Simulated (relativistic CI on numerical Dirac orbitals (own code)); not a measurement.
## Calculated levels, Mt⁹⁰⁺

Calculated at this level of theory: Dirac-Coulomb-Breit CI, orbitals from a KLI potential per configuration, model QED (radiative potential, 1s self-energy scaled to tabulated hydrogen-like ionisation energies), unscaled Slater integrals (own radial code, finite nucleus).

Configuration list (outside the closed core [Ne]): 3s2 3p6 3d, 3s2 3p5 3d2, 3s 3p6 3d2, 3s2 3p6 4s, 3s2 3p6 4p, 3s2 3p6 4d, 3s2 3p5 3d 4s, 3s2 3p6 4f, 3s2 3p5 3d 4p, 3p6 3d3, 3p5 3d4, 3p5 3d3 4s. Double excitations out of closed p, d and f shells are left out; levels of such configurations are missing from the list, as are those of other unlisted configurations, and high levels can miss mixing partners. These lack a partner that the ground configuration has and come out too high: 3s2 3p5 3d 4p.

The lowest level is 3s2 3p6 3d 2D_3/2, with 100 % of that term; Hund's rules for 3s2 3p6 3d give 2D with J = 3/2, in agreement.

| No. | Configuration | Term | J | E (eV) | % | Next component (%) | Lifetime (s) | jj configuration (%) |
| --- | --- | --- | --- | --- | --- | --- | --- | --- |
| 1 | 3s2 3p6 3d | 2D | 3/2 | 0.00 | 100 |  |  | 3d3/2 (100) |
| 2 | 3s2 3p5 3d2 | 4D° | 3/2 | 426.30 | 32 | 28 4F° | 1.11e-10 | 3p3/2^3 3d3/2^2 (100) |
| 3 | 3s2 3p5 3d2 | 4D° | 1/2 | 435.42 | 73 | 24 2P° | 1.50e-11 | 3p3/2^3 3d3/2^2 (99) |
| 4 | 3s2 3p5 3d2 | 4F° | 5/2 | 437.42 | 31 | 24 2D° | 3.04e-11 | 3p3/2^3 3d3/2^2 (100) |
| 5 | 3s2 3p5 3d2 | 2G° | 7/2 | 438.01 | 36 | 28 2F° | 4.02e-02 | 3p3/2^3 3d3/2^2 (100) |
| 6 | 3s2 3p6 3d | 2D | 5/2 | 462.98 | 100 |  | 1.84e-09 | 3d5/2 (100) |
| 7 | 3s2 3p5 3d2 | 2P° | 3/2 | 482.44 | 38 | 17 2D° | 6.15e-11 | 3p3/2^3 3d3/2^2 (100) |
| 8 | 3s2 3p5 3d2 | 4D° | 5/2 | 878.06 | 48 | 24 2F° | 6.87e-10 | 3p3/2^3 3d3/2 3d5/2 (100) |
| 9 | 3s2 3p5 3d2 | 4G° | 9/2 | 882.10 | 69 | 22 2G° | 1.28e-09 | 3p3/2^3 3d3/2 3d5/2 (100) |
| 10 | 3s2 3p5 3d2 | 4F° | 7/2 | 889.85 | 49 | 23 4D° | 3.13e-11 | 3p3/2^3 3d3/2 3d5/2 (100) |
| 11 | 3s2 3p5 3d2 | 4D° | 3/2 | 898.22 | 49 | 32 2D° | 6.90e-12 | 3p3/2^3 3d3/2 3d5/2 (100) |
| 12 | 3s2 3p5 3d2 | 2H° | 11/2 | 898.27 | 77 | 23 4G° | 2.77e-06 | 3p3/2^3 3d3/2 3d5/2 (100) |
| 13 | 3s2 3p5 3d2 | 4P° | 5/2 | 899.83 | 40 | 29 2F° | 2.11e-11 | 3p3/2^3 3d3/2 3d5/2 (100) |
| 14 | 3s2 3p5 3d2 | 2G° | 7/2 | 902.67 | 42 | 29 2F° | 1.48e-10 | 3p3/2^3 3d3/2 3d5/2 (100) |
| 15 | 3s2 3p5 3d2 | 2S° | 1/2 | 916.31 | 37 | 28 4P° | 9.91e-11 | 3p3/2^3 3d3/2 3d5/2 (100) |
| 16 | 3s2 3p5 3d2 | 2G° | 7/2 | 922.10 | 36 | 35 2F° | 6.08e-11 | 3p3/2^3 3d3/2 3d5/2 (100) |
| 17 | 3s2 3p5 3d2 | 4D° | 5/2 | 925.74 | 51 | 38 2D° | 4.79e-11 | 3p3/2^3 3d3/2 3d5/2 (100) |
| 18 | 3s2 3p5 3d2 | 2G° | 9/2 | 928.63 | 66 | 21 2H° | 6.06e-08 | 3p3/2^3 3d3/2 3d5/2 (100) |
| 19 | 3s2 3p5 3d2 | 4S° | 3/2 | 933.20 | 39 | 28 2D° | 5.50e-11 | 3p3/2^3 3d3/2 3d5/2 (100) |
| 20 | 3s2 3p5 3d2 | 2D° | 3/2 | 963.05 | 49 | 22 4F° | 1.35e-13 | 3p3/2^3 3d3/2 3d5/2 (100) |
| 21 | 3s2 3p5 3d2 | 2F° | 5/2 | 970.39 | 80 | 13 2D° | 1.23e-13 | 3p3/2^3 3d3/2 3d5/2 (100) |
| 22 | 3s2 3p5 3d2 | 2P° | 1/2 | 979.51 | 73 | 21 4D° | 1.16e-13 | 3p3/2^3 3d3/2 3d5/2 (99) |
| 23 | 3s2 3p5 3d2 | 4G° | 11/2 | 1342.36 | 77 | 23 2H° | 9.72e-10 | 3p3/2^3 3d5/2^2 (100) |
| 24 | 3s2 3p5 3d2 | 2D° | 5/2 | 1358.49 | 53 | 19 2F° | 6.77e-11 | 3p3/2^3 3d5/2^2 (100) |
| 25 | 3s2 3p5 3d2 | 4F° | 9/2 | 1360.61 | 53 | 40 2G° | 9.26e-10 | 3p3/2^3 3d5/2^2 (100) |
| 26 | 3s2 3p5 3d2 | 2F° | 7/2 | 1367.80 | 51 | 42 4D° | 1.10e-12 | 3p3/2^3 3d5/2^2 (100) |
| 27 | 3s2 3p5 3d2 | 2P° | 1/2 | 1381.09 | 60 | 26 2S° | 2.16e-10 | 3p3/2^3 3d5/2^2 (100) |
| 28 | 3s2 3p5 3d2 | 2F° | 7/2 | 1402.84 | 48 | 32 4D° | 3.72e-13 | 3p3/2^3 3d5/2^2 (100) |
| 29 | 3s2 3p5 3d2 | 2P° | 3/2 | 1420.08 | 50 | 27 2D° | 3.19e-12 | 3p3/2^3 3d5/2^2 (100) |
| 30 | 3s2 3p5 3d2 | 2D° | 5/2 | 1436.41 | 59 | 16 2F° | 1.03e-13 | 3p3/2^3 3d5/2^2 (100) |
| 31 | 3s2 3p5 3d2 | 2P° | 3/2 | 1439.07 | 62 | 13 2D° | 1.33e-13 | 3p3/2^3 3d5/2^2 (99) |
| 32 | 3s2 3p5 3d2 | 4G° | 5/2 | 2918.09 | 48 | 39 2F° | 3.37e-14 | 3p1/2 3p3/2^4 3d3/2^2 (100) |
| 33 | 3s2 3p5 3d2 | 2P° | 1/2 | 2993.99 | 53 | 34 4D° | 1.04e-14 | 3p1/2 3p3/2^4 3d3/2^2 (100) |
| 34 | 3s2 3p5 3d2 | 2D° | 3/2 | 2999.28 | 47 | 29 4F° | 5.23e-15 | 3p1/2 3p3/2^4 3d3/2^2 (100) |
| 35 | 3s 3p6 3d2 | 4F | 3/2 | 3333.51 | 71 | 25 2D | 4.74e-15 | 3s 3d3/2^2 (100) |
| 36 | 3s 3p6 3d2 | 4F | 5/2 | 3350.34 | 34 | 33 2F | 4.69e-15 | 3s 3d3/2^2 (100) |
| 37 | 3s2 3p5 3d2 | 4G° | 7/2 | 3369.38 | 50 | 22 2G° | 1.99e-12 | 3p1/2 3p3/2^4 3d3/2 3d5/2 (100) |
| 38 | 3s2 3p5 3d2 | 2D° | 5/2 | 3373.59 | 24 | 23 4F° | 2.33e-13 | 3p1/2 3p3/2^4 3d3/2 3d5/2 (100) |
| 39 | 3s2 3p5 3d2 | 4D° | 3/2 | 3384.00 | 40 | 26 2D° | 5.95e-13 | 3p1/2 3p3/2^4 3d3/2 3d5/2 (100) |
| 40 | 3s 3p6 3d2 | 4P | 1/2 | 3386.99 | 45 | 37 2S | 4.71e-15 | 3s 3d3/2^2 (100) |
| 41 | 3s2 3p5 3d2 | 4P° | 1/2 | 3390.03 | 49 | 28 4D° | 6.91e-12 | 3p1/2 3p3/2^4 3d3/2 3d5/2 (100) |
| 42 | 3s2 3p5 3d2 | 2H° | 9/2 | 3391.05 | 57 | 31 2G° | 6.93e-12 | 3p1/2 3p3/2^4 3d3/2 3d5/2 (100) |
| 43 | 3s2 3p5 3d2 | 2D° | 5/2 | 3439.91 | 32 | 26 4D° | 8.15e-15 | 3p1/2 3p3/2^4 3d3/2 3d5/2 (100) |
| 44 | 3s2 3p5 3d2 | 2F° | 7/2 | 3446.71 | 53 | 29 2G° | 8.48e-15 | 3p1/2 3p3/2^4 3d3/2 3d5/2 (100) |
| 45 | 3s2 3p5 3d2 | 2P° | 3/2 | 3457.57 | 38 | 22 4D° | 7.91e-15 | 3p1/2 3p3/2^4 3d3/2 3d5/2 (100) |

Energies count from the lowest computed level; ° marks odd parity; lifetimes are radiative, by E1, M1, E2, M2, E3 decay to levels of this space only. Filled j subshells are mostly left out of the jj labels.

The mean weight of the leading LS term, summed over parents, in these 45 levels is 53 %, and that of the leading jj configuration (from the same eigenvectors) 100 %, so jj coupling describes them better and the LS labels are nominal.

At this charge energies of transitions that change n are usually good to better than 1 %, and those within a shell (Δn = 0) to a few per cent.

LS names give the leading component of a level, which can be under half, so a name can repeat, a term be missing and a line seem to break the LS rules.

The calculation behind this took 0.43 s of wall time on one thread of Intel Xeon 6975P-C (Granite Rapids). The host was shared, so the time is rough.
